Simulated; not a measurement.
Consider the formal exchange of groups at the In–O bond: `[CH3][In]([F])[O][SiH3]` + `C#COC` → `C[O][In]([CH3])[F]` + `C#CO[SiH3]`.

Computed with an electronic-structure code on PBE0-D4/def2-TZVP structures; ΔE is electronic, products minus reactants. CBS: MP2 limit from def2 TZ/QZ plus the TZ coupled-cluster correction, frozen cores. This one scheme is used for every species. Functionals use def2-TZVPP. B3LYP here is the variant with VWN-RPA as its local correlation; programs differ in this. Elements past krypton have def2 core potentials. For In outer-core shells are correlated without core-valence functions, which leaves a few kJ/mol of doubt a bond. Each species was taken in one conformer, which may not be the lowest.

`[CH3][In]([F])[O][SiH3]`:

Z-matrix (Å, degrees):
```
C
In 1 2.119
H 1 1.090 2 108.7
H 1 1.089 2 109.4 3 119.5
H 1 1.088 2 109.1 3 -119.4
F 2 1.946 1 123.8 3 91.7
O 2 1.970 1 130.3 3 -88.2
Si 7 1.625 2 137.9 1 -1.7
H 8 1.489 7 110.7 2 118.5
H 8 1.497 7 111.3 2 -1.2
H 8 1.488 7 110.7 2 -121.0
```

`C#COC`:

```xyz
8

C    -1.609   -0.952   -0.925
C    -1.001   -0.305   -0.118
O    -0.372    0.395    0.767
C     1.028    0.560    0.514
H    -2.160   -1.522   -1.631
H     1.522   -0.413    0.495
H     1.412    1.162    1.335
H     1.179    1.075   -0.437
```

`C[O][In]([CH3])[F]`:

Z-matrix (Å, degrees):
```
C
O 1 1.408
H 1 1.097 2 109.7
H 1 1.096 2 113.4 3 -120.9
H 1 1.097 2 109.7 3 118.3
In 2 1.966 1 122.6 3 120.8
F 6 1.965 2 106.1 1 0.0
C 6 2.116 2 132.7 1 -179.9
H 8 1.088 6 108.8 2 -174.6
H 8 1.089 6 109.5 2 -54.2
H 8 1.089 6 109.3 2 65.3
```

`C#CO[SiH3]`:

Cartesian coordinates in Å:
```
C 1.748 -1.327 -0.631
C 1.021 -0.374 -0.602
O 0.252 0.663 -0.587
Si -1.087 0.769 0.425
H 2.397 -2.168 -0.664
H -1.667 2.092 0.118
H -0.639 0.677 1.834
H -2.025 -0.332 0.106
```

```
         level  ΔE (kJ/mol)  difference from CCSD(T)/CBS
       PBE0-D4         28.7                         -2.4
      B3LYP-D4         27.3                         -3.8
    r2SCAN0-D4         31.7                          0.6
      PBE-QIDH         32.1                          1.0
       r2SCANh         30.0                         -1.1
     CAM-B3LYP         29.1                         -2.0
  MP2/def2-SVP         35.0                          3.9
MP2/def2-QZVPP         31.9                          0.8
  HF/CBS(def2)         40.1                          9.0
 MP2/CBS(def2)         31.5                          0.4
   CCSD(T)/CBS         31.1                            0
```

Largest T1 diagnostic among the species: 0.016.

Leaving LDA and LC-ωPBE aside and taking each functional with its dispersion term where it has one, the values, not all of them listed here, spread over 9.7 kJ/mol, from BLYP-D4 to BHLYP-D4. From PBE to PBE0 (25 % exact exchange), in def2-TZVPP and without D4, ΔE moves by +4.7 kJ/mol.

CCSD(T)/CBS has its own doubt, a few kJ/mol and more with outer-core shells, so smaller differences from it don't rank the levels.

Wall-clock times of runs on species here (8 to 11 atoms): BLYP-D4/def2-TZVPP single point (4 runs), 1.6 to 6.5 s each on 2 to 4 threads; LC-wPBE/def2-TZVPP single point (4 runs), 2 to 8 s each on 2 to 4 threads; BHLYP-D4/def2-TZVPP single point (4 runs), 2.3 to 12 s each on 2 to 4 threads; MP2/def2-QZVPP single point (3 runs), 6 to 23 s each on 2 to 4 threads, plus one NVIDIA H100 GPU for one of the runs; CCSD(T)/def2-QZVPP single point, 71 s on one NVIDIA H100 GPU, with 2 threads; PBE0-D4/def2-TZVP vibrational analysis (3 runs), 81 s to 3.1 min each on 2 to 4 threads, plus one NVIDIA H100 GPU for one of the runs. The processor was Arm Neoverse V2 (where recorded). Some hosts and some GPUs were shared, and the program was a development build.
